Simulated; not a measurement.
Results of a calculation; reference values are marked as such.
Neutral strontium, 38 electrons, occupied as [Kr] 5s2 (the NIST ground configuration). Level of theory: Dirac Kohn-Sham, OLYP, spin-unpolarised, spherical densities, finite nucleus; Fermi nuclear charge, rms radius 4.224 fm (a radial shooting solver on a logarithmic mesh with Libxc functionals).

Normalised radial functions P(r) = r R(r) (large component), r in bohr:

```
   r/bohr * 3d3/2, o 4p1/2 (the largest magnitude, 1.41, reaches the edge; | marks zero, & curves that meet)
 0.003214                             &
  0.00499                             &
  0.00781                             &
  0.01213                             *o
  0.01883                             *o
  0.02947                             * o
  0.04576                             |*  o
  0.07105                             |  * o
   0.1112                             |    o  *
   0.1727                             o               *
   0.2703                      o      |                        *
   0.4196                     o       |                          *
   0.6516                             | o                *
     1.02                             |       *      o
    1.583                             | *             o
    2.459                             *       o
    3.848                             * o
    5.975                             &
    9.352                             &
    14.52                             &
```

3d3/2: eigenvalue -130.09 eV, 0 radial nodes, <r> = 0.495 bohr, 90 % of the charge inside 0.802 bohr. 4p1/2: eigenvalue -23.773 eV, 2 radial nodes at r = 0.178, 0.604 bohr, <r> = 1.54 bohr, 90 % of the charge inside 2.30 bohr.

Run time: the run behind this needed 0.14 s (wall time) on one thread (processor not recorded).
